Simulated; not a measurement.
Consider the substitution at a C–C bond: `CC(Cl)C=N` + `[AlH2][SeH]` → `C[Se][AlH2]` + `N=CCCl`.

Program: an electronic-structure code. Geometries: PBE0-D4/def2-TZVP. ΔE: electronic, gas phase. CCSD(T)/CBS adds triple-zeta CCSD(T) − MP2 to the extrapolated MP2 energy (def2 sets, frozen cores). DFT in def2-TZVPP. B3LYP here is the variant with VWN-RPA as its local correlation; programs differ in this. For Se outer-core shells are correlated without core-valence functions, which leaves a few kJ/mol of doubt a bond. Scalar relativity is left out up to krypton. Each species was taken in one conformer, which may not be the lowest.

`CC(Cl)C=N`:

Z-matrix (Å, degrees):
```
C
C 1 1.505
H 1 1.090 2 110.3
H 1 1.090 2 110.6 3 -121.1
H 1 1.092 2 109.3 3 120.3
Cl 2 1.802 1 111.0 3 58.7
C 2 1.500 1 114.9 3 179.6
H 2 1.094 1 111.1 3 -56.8
N 7 1.261 2 121.1 1 6.1
H 7 1.096 2 114.6 1 -174.0
H 9 1.019 7 111.0 2 179.4
```

`[AlH2][SeH]`:

Cartesian coordinates in Å:
```
Al 0.215 0.669 -0.041
Se -0.201 -1.469 -0.822
H 0.835 1.685 -1.079
H -0.128 1.021 1.461
H -0.721 -1.905 0.480
```

`C[Se][AlH2]`:

Cartesian coordinates in Å:
```
C 1.338 -0.387 0.389
Se -0.419 -1.264 0.431
Al -1.695 0.424 -0.467
H 2.005 -0.992 -0.220
H 1.713 -0.329 1.409
H 1.255 0.613 -0.032
H -0.950 1.763 -0.872
H -3.247 0.171 -0.637
```

`N=CCCl`:

Z-matrix (Å, degrees):
```
C
C 1 1.501
Cl 1 1.769 2 113.6
H 1 1.092 2 109.8 3 -120.8
H 1 1.092 2 109.8 3 120.8
N 2 1.256 1 128.8 3 -0.0
H 2 1.096 1 112.8 3 -180.0
H 6 1.024 2 110.2 1 0.0
```

| level | ΔE (kJ/mol) | difference from CCSD(T)/CBS |
| --- | --- | --- |
| PBE-D4 | 17.9 | -6.8 |
| r2SCAN-D4 | 23.1 | -1.6 |
| PBE0-D4 | 21.6 | -3.1 |
| B3LYP-D4 | 21.1 | -3.6 |
| ωB97X-V | 25.1 | 0.4 |
| ωB97M-V | 25.3 | 0.6 |
| B2PLYP | 21.8 | -2.9 |
| PBE | 16.9 | -7.8 |
| r2SCAN | 22.6 | -2.1 |
| PBE0 | 20.7 | -4.0 |
| B3LYP | 19.8 | -4.9 |
| HF/def2-TZVPP | 28.2 | 3.5 |
| MP2/def2-TZVPP | 24.4 | -0.3 |
| SCS-MP2/def2-TZVPP | 24.1 | -0.6 |
| CCSD/def2-TZVPP | 25.8 | 1.1 |
| CCSD(T)/def2-TZVPP | 24.8 | 0.1 |
| HF/def2-QZVPP | 28.0 | 3.3 |
| MP2/def2-QZVPP | 24.4 | -0.3 |
| SCS-MP2/def2-QZVPP | 24.0 | -0.7 |
| HF/CBS(def2) | 28.0 | 3.3 |
| MP2/CBS(def2) | 24.4 | -0.3 |
| CCSD/CBS(def2) | 25.8 | 1.1 |
| CCSD(T)/CBS | 24.7 | 0 |

Largest T1 diagnostic among the species: 0.011.

In def2-TZVPP, CCSD(T) changes the Hartree–Fock value by −3.5 kJ/mol (the triples alone add −1.1 kJ/mol) and MP2 changes it by −3.8 kJ/mol. From PBE to PBE0 (25 % exact exchange), in def2-TZVPP and without D4, ΔE moves by +3.8 kJ/mol.

CCSD(T)/CBS has its own doubt, a few kJ/mol and more with outer-core shells, so smaller differences from it don't rank the levels.

Wall-clock times of runs on species here (5 to 11 atoms): PBE-D4/def2-TZVPP single point (4 runs), 1.2 to 2.5 s each on 2 to 4 threads; B3LYP-D4/def2-TZVPP single point (4 runs), 1.8 to 4.2 s each on 2 to 4 threads; B97M-V/def2-TZVPP single point (3 runs), 4.4 to 9.5 s each on 2 threads; CCSD(T)/def2-QZVPP single point, 15 s on one NVIDIA H100 GPU, with 2 threads; PBE0-D4/def2-TZVP relaxation (4 runs), 8 to 28 s each on 2 to 4 threads; PBE0-D4/def2-TZVP vibrational analysis (3 runs), 34 to 98 s each on 2 threads. The processor was Arm Neoverse V1 (where recorded). Some hosts and some GPUs were shared with other jobs. The program was a development build.
